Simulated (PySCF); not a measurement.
Isomers of C7H8F4O, mass 184.051 u with the commonest isotopes. Method: PBE0/pcSseg-1 in PySCF (dipole) on a GFN2-xTB geometry, gas phase. One conformer each, none proved a minimum here; rigid rotors.

Task: Order these by dipole moment, largest first.
A. `[CH3:1][CH2:2]/[C:3](=[C:4](/[CH3:5])[C:6](=[O:7])[F:8])[C:9]([F:10])([F:11])[F:12]` with C1–C2–C3–C4 -92°, C3–C4–C6–O7 16°
B. `[O:1]=[C:2]([F:3])[C:4]1([C:5]([F:6])([F:7])[F:8])[CH2:9][CH2:10][CH2:11][CH2:12]1` with O1–C2–C4–C5 0°, C2–C4–C9–C10 111°, C4–C9–C10–C11 32°, C9–C10–C11–C12 -43°, C10–C11–C12–C4 36°
C. `[CH3:1][C@@H:2]1[C@@H:3]([C:4](=[O:5])[F:6])[CH2:7][C@@H:8]1[C:9]([F:10])([F:11])[F:12]` with C2–C3–C4–O5 91°, C1–C2–C3–C4 106°, C2–C3–C7–C8 12°, C3–C7–C8–C9 106°, C1–C2–C8–C7 133°
D. `[CH3:1][C:2]1=[CH:3][CH2:4][C@@:5]([F:6])([C:7]([F:8])([F:9])[F:10])[CH2:11][O:12]1` with C2–C3–C4–C5 -11°, C3–C4–C5–F6 157°, C4–C5–C11–O12 -57°, C5–C11–O12–C2 45°

Result: B (3.87 D), D (2.64 D), C (1.19 D), A (0.84 D).

Task: Order these by rotational constant C, smallest first.
A. `[CH3:1][C@@H:2]1[C@@H:3]([C:4](=[O:5])[F:6])[CH2:7][C@@H:8]1[C:9]([F:10])([F:11])[F:12]` with C2–C3–C4–O5 91°, C1–C2–C3–C4 106°, C2–C3–C7–C8 12°, C3–C7–C8–C9 106°, C1–C2–C8–C7 133°
B. `[CH3:1][CH2:2]/[C:3](=[C:4](/[CH3:5])[C:6](=[O:7])[F:8])[C:9]([F:10])([F:11])[F:12]` with C1–C2–C3–C4 -92°, C3–C4–C6–O7 16°
C. `[O:1]=[C:2]([F:3])[C:4]1([C:5]([F:6])([F:7])[F:8])[CH2:9][CH2:10][CH2:11][CH2:12]1` with O1–C2–C4–C5 0°, C2–C4–C9–C10 111°, C4–C9–C10–C11 32°, C9–C10–C11–C12 -43°, C10–C11–C12–C4 36°

Result: A (476.8 MHz), B (521.2 MHz), C (703.4 MHz).

Task: Order these by radius of gyration √(Σ m r²/M), largest first.
A. `[CH3:1][C:2]1=[CH:3][CH2:4][C@@:5]([F:6])([C:7]([F:8])([F:9])[F:10])[CH2:11][O:12]1` with C2–C3–C4–C5 -11°, C3–C4–C5–F6 157°, C4–C5–C11–O12 -57°, C5–C11–O12–C2 45°
B. `[O:1]=[C:2]([F:3])[C:4]1([C:5]([F:6])([F:7])[F:8])[CH2:9][CH2:10][CH2:11][CH2:12]1` with O1–C2–C4–C5 0°, C2–C4–C9–C10 111°, C4–C9–C10–C11 32°, C9–C10–C11–C12 -43°, C10–C11–C12–C4 36°
C. `[CH3:1][C@@H:2]1[C@@H:3]([C:4](=[O:5])[F:6])[CH2:7][C@@H:8]1[C:9]([F:10])([F:11])[F:12]` with C2–C3–C4–O5 91°, C1–C2–C3–C4 106°, C2–C3–C7–C8 12°, C3–C7–C8–C9 106°, C1–C2–C8–C7 133°
D. `[CH3:1][CH2:2]/[C:3](=[C:4](/[CH3:5])[C:6](=[O:7])[F:8])[C:9]([F:10])([F:11])[F:12]` with C1–C2–C3–C4 -92°, C3–C4–C6–O7 16°

Result: C (2.481 Å), D (2.371 Å), A (2.165 Å), B (2.121 Å).

```
                                SMILES  point group  Ia (u·Å²)  Ib (u·Å²)  Ic (u·Å²)      κ  μa (D)  μb (D)  μc (D)
            CC/C(=C(/C)C(=O)F)C(F)(F)F           C1     372.88     727.52     969.72  -0.58    0.81    0.19    0.09
               O=C(F)C1(C(F)(F)F)CCCC1           C1     435.01     502.97     718.52   0.32    3.08    2.35    0.00
C[C@@H]1[C@@H](C(=O)F)C[C@@H]1C(F)(F)F           C1     260.10     945.69    1059.92  -0.92    0.92    0.65    0.39
           CC1=CC[C@@](F)(C(F)(F)F)CO1           C1     320.58     680.89     724.00  -0.90    2.32    1.13    0.55
```

Time and hardware: 4 timed runs behind this (PBE0/pcSseg-1 NMR shielding; inputs of 20 atoms) needed 69 s to 2.3 min of wall time each, on one thread of Arm Neoverse V1 (where recorded). Some hosts were shared with other jobs.
